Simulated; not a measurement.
All-electron atom: Rn0.25+ in [Xe] 4f14 5d(up 5, down 4.75) 6s2 6p6 (fractional occupations, a model configuration). All-electron calculation, scalar-relativistic Kohn-Sham, BLYP, spin-polarised, spherical densities, finite nucleus; Fermi nuclear charge, rms radius 5.6915 fm. Program: a radial shooting solver on a logarithmic mesh with Libxc functionals.

Radial electron density D(r) = 4 pi r^2 rho(r):

```
   r/bohr * D(r) (the largest magnitude, 166, reaches the edge; | marks zero)
 0.001958 |            *
 0.002279 |              *
 0.002653 |                 *
 0.003089 |                    *
 0.003596 |                       *
 0.004186 |                           *
 0.004834 |                              *
 0.005628 |                                 *
 0.006552 |                                    *
 0.007627 |                                      *
 0.008879 |                                       *
  0.01034 |                                       *
  0.01203 |                                       *
  0.01401 |                                     *
  0.01631 |                                    *
  0.01883 |                                   *
  0.02193 |                                   *
  0.02553 |                                      *
  0.02972 |                                           *
  0.03459 |                                                *
  0.04027 |                                                    *
  0.04689 |                                                      *
  0.05458 |                                                    *
  0.06354 |                                                *
  0.07338 |                                           *
  0.08543 |                                          *
  0.09945 |                                             *
   0.1158 |                                                  *
   0.1348 |                                                   *
   0.1569 |                                              *
   0.1827 |                                     *
   0.2127 |                              *
   0.2476 |                              *
   0.2859 |                                 *
   0.3329 |                                   *
   0.3875 |                               *
   0.4511 |                       *
   0.5252 |               *
   0.6114 |           *
   0.7117 |          *
   0.8286 |         *
   0.9646 |       *
    1.114 |     *
    1.297 |   *
     1.51 |  *
    1.758 | *
    2.046 | *
    2.382 |*
    2.773 |*
    3.228 *
    3.758 *
     4.34 *
    5.053 *
    5.882 *
    6.848 *
    7.972 *
```

D(r) has 4 maxima, at r = 0.00977, 0.0465, 0.130, 0.325 bohr, and minima at 0.0191, 0.0827, 0.232 bohr, inside which lie 1.85, 10.96, 30.08 electrons.

Timing: the run behind this needed 0.37 s of wall time on one thread (processor not recorded).
